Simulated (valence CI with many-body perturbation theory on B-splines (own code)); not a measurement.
**E1 transitions of Db XXIV**

Computed by configuration interaction combined with many-body perturbation theory (CI+MBPT): four valence electrons over a frozen Dirac-Fock core [Xe] 4f14 5d10, radial functions for each j: 8 s, 8 p, 9 d, 9 f, 6 g, 3 h, 2 i, with the one-electron correlation potential Σ1 (screened to all orders), the two-electron term Σ2, the three-electron term Σ3, Breit, model QED; selected single and double excitations, second order for the rest (own B-spline code, finite nucleus).

No measured spectrum was set against this ion. As an estimate, terms of the open shell hold to a few per cent of their energy, and close levels can change places; configurations with another count of f electrons can be misplaced by thousands of cm⁻¹. Core correlation moves these levels by up to 19000 cm⁻¹, and in measured spectra 5 to 20 % of such shifts remained as error; rates that hang on mixing are uncertain with them. The start configuration was taken from a lighter ion of the sequence.

Lines 1 to 50 of 198 in falling wavelength, among levels below 181810 cm⁻¹, chosen from the strongest by gf and those to the six lowest levels. Wavelengths and rates use the calculated energies, so an error of 2000 cm⁻¹ moves a line at 597.4 nm by 12 % and its rate by three times that or more. Electric multipoles are in the length gauge, E1 and E2 with the static RPA response of the core. Weak lines are less certain than strong ones. Lines between different terms over intervals too small for the method are left out, as are lines whose strength nearly cancels. The highest levels of a list are the least certain.

Levels are named by their leading jj configuration (3d3/2^4 stands for four electrons in 3d with j = 3/2), which in mixed levels can hold well under half, so a name can repeat and another be missing. Letters in brackets count levels of one name in rising energy.

```
λ vac (nm)                       Upper                       Lower   A (s⁻¹)  S (a.u.)
     597.4            (5f5/2^3 6s) J=4      (5f5/2 5f7/2 6s^2) J=3  1.08e+01  1.02e-05
     592.3            (5f5/2^3 6s) J=4      (5f5/2 5f7/2 6s^2) J=4  1.33e+02  1.23e-04
     556.9        (5f5/2^3 6s) J=2 [a]      (5f5/2 5f7/2 6s^2) J=1  8.00e+02  3.41e-04
     483.2  (5f5/2^2 5f7/2 6s) J=2 [b]          (5f7/2^2 6s^2) J=2  6.81e+02  1.90e-04
     412.5            (5f5/2^3 6s) J=4      (5f5/2 5f7/2 6s^2) J=5  1.43e-01  4.47e-08
     371.1        (5f5/2^3 6s) J=2 [a]      (5f5/2 5f7/2 6s^2) J=2  2.25e+03  2.83e-04
     367.2            (5f5/2^3 6s) J=5      (5f5/2 5f7/2 6s^2) J=4  2.47e+03  6.64e-04
     357.6  (5f5/2^2 5f7/2 6s) J=3 [c]          (5f7/2^2 6s^2) J=2  2.41e+03  3.82e-04
     353.2  (5f5/2^2 5f7/2 6s) J=7 [a]          (5f7/2^2 6s^2) J=6  1.77e+03  5.77e-04
     318.1  (5f5/2^2 5f7/2 6s) J=2 [c]          (5f7/2^2 6s^2) J=2  1.57e+03  1.25e-04
     315.7  (5f5/2 5f7/2^2 6s) J=1 [b]          (5f7/2^2 6s^2) J=0  7.84e+03  3.65e-04
     315.6  (5f5/2^2 5f7/2 6s) J=5 [b]          (5f7/2^2 6s^2) J=4  4.08e+03  6.97e-04
     296.8               (5f5/2^4) J=4  (5f5/2^2 5f7/2 6s) J=3 [c]  1.78e+03  2.06e-04
     289.1            (5f5/2^3 6s) J=5      (5f5/2 5f7/2 6s^2) J=5  2.45e+03  3.21e-04
     268.4  (5f5/2^2 5f7/2 6s) J=6 [b]          (5f7/2^2 6s^2) J=6  4.28e+03  5.30e-04
     263.5  (5f5/2^2 5f7/2 6s) J=3 [d]          (5f7/2^2 6s^2) J=2  4.17e+03  2.64e-04
     259.0               (5f5/2^4) J=4  (5f5/2^2 5f7/2 6s) J=3 [b]  5.49e+03  4.24e-04
     255.9  (5f5/2^2 5f7/2 6s) J=4 [b]          (5f7/2^2 6s^2) J=4  2.06e+03  1.53e-04
     255.0               (5f5/2^4) J=4  (5f5/2^2 5f7/2 6s) J=4 [c]  4.13e+03  3.04e-04
     252.5            (5f5/2^3 6s) J=1          (5f5/2^2 6s^2) J=0  2.05e+03  4.88e-05
     251.2  (5f5/2^2 5f7/2 6s) J=6 [a]      (5f5/2 5f7/2 6s^2) J=6  1.64e+03  1.67e-04
     242.2            (5f5/2^3 6s) J=3      (5f5/2 5f7/2 6s^2) J=2  7.97e+03  3.91e-04
     234.3  (5f5/2^2 5f7/2 6s) J=4 [c]          (5f7/2^2 6s^2) J=4  1.61e+03  9.18e-05
     233.6               (5f5/2^4) J=4  (5f5/2^2 5f7/2 6s) J=4 [b]  8.58e+03  4.86e-04
     232.9  (5f5/2^2 5f7/2 6s) J=2 [a]      (5f5/2 5f7/2 6s^2) J=1  1.21e+04  3.77e-04
     225.8  (5f5/2^2 5f7/2 6s) J=5 [a]      (5f5/2 5f7/2 6s^2) J=6  1.53e+03  9.55e-05
     219.9        (5f5/2^3 6s) J=2 [a]      (5f5/2 5f7/2 6s^2) J=3  5.57e+03  1.46e-04
     201.3  (5f5/2^2 5f7/2 6s) J=7 [b]          (5f7/2^2 6s^2) J=6  3.86e+03  2.33e-04
     199.2               (5f5/2^4) J=4  (5f5/2^2 5f7/2 6s) J=5 [b]  3.41e+03  1.20e-04
     196.8  (5f5/2^2 5f7/2 6s) J=6 [c]          (5f7/2^2 6s^2) J=6  1.79e+03  8.76e-05
     192.6  (5f5/2^2 5f7/2 6s) J=2 [a]      (5f5/2 5f7/2 6s^2) J=2  3.86e+04  6.80e-04
     191.0               (5f5/2^4) J=4  (5f5/2^2 5f7/2 6s) J=3 [a]  6.66e+03  2.06e-04
     185.8  (5f5/2^2 5f7/2 6s) J=1 [a]      (5f5/2 5f7/2 6s^2) J=1  3.57e+04  3.39e-04
     185.3        (5f5/2^3 6s) J=2 [b]      (5f5/2 5f7/2 6s^2) J=3  2.93e+03  4.60e-05
     181.2               (5f5/2^4) J=4  (5f5/2^2 5f7/2 6s) J=4 [a]  2.52e+03  6.64e-05
     180.6  (5f5/2^2 5f7/2 6s) J=2 [b]      (5f5/2 5f7/2 6s^2) J=1  2.99e+04  4.34e-04
     174.6  (5f5/2^2 5f7/2 6s) J=7 [a]      (5f5/2 5f7/2 6s^2) J=6  3.19e+03  1.26e-04
     174.3  (5f5/2 5f7/2^2 6s) J=3 [a]          (5f7/2^2 6s^2) J=2  3.16e+04  5.78e-04
     171.8  (5f5/2^2 5f7/2 6s) J=3 [d]          (5f7/2^2 6s^2) J=4  6.03e+03  1.06e-04
     169.8  (5f5/2^2 5f7/2 6s) J=5 [d]          (5f7/2^2 6s^2) J=6  3.35e+04  8.89e-04
     168.0  (5f5/2^2 5f7/2 6s) J=5 [a]      (5f5/2 5f7/2 6s^2) J=4  3.63e+04  9.35e-04
     167.9  (5f5/2 5f7/2^2 6s) J=7 [a]          (5f7/2^2 6s^2) J=6  8.27e+04  2.90e-03
     167.2            (5f5/2^3 6s) J=3      (5f5/2 5f7/2 6s^2) J=3  3.70e+02  5.98e-06
     166.8            (5f5/2^3 6s) J=3      (5f5/2 5f7/2 6s^2) J=4  3.75e+02  6.01e-06
     161.6      (5f5/2^2 5f7/2 6s) J=0      (5f5/2 5f7/2 6s^2) J=1  2.15e+04  4.47e-05
     160.2  (5f5/2^2 5f7/2 6s) J=6 [a]      (5f5/2 5f7/2 6s^2) J=5  5.55e+03  1.47e-04
     159.2  (5f5/2^2 5f7/2 6s) J=1 [a]      (5f5/2 5f7/2 6s^2) J=2  3.46e+04  2.07e-04
     159.0            (5f5/2^3 6s) J=4          (5f5/2^2 6s^2) J=4  2.17e+04  3.88e-04
     158.0  (5f5/2 5f7/2^2 6s) J=1 [a]          (5f7/2^2 6s^2) J=2  9.11e+04  5.32e-04
     155.4  (5f5/2^2 5f7/2 6s) J=2 [b]      (5f5/2 5f7/2 6s^2) J=2  6.24e+03  5.78e-05
```

Time and hardware: the calculation behind this took 7.5 min (wall time) on one thread of Arm Neoverse V1. The host was shared with other jobs, which can slow a run.
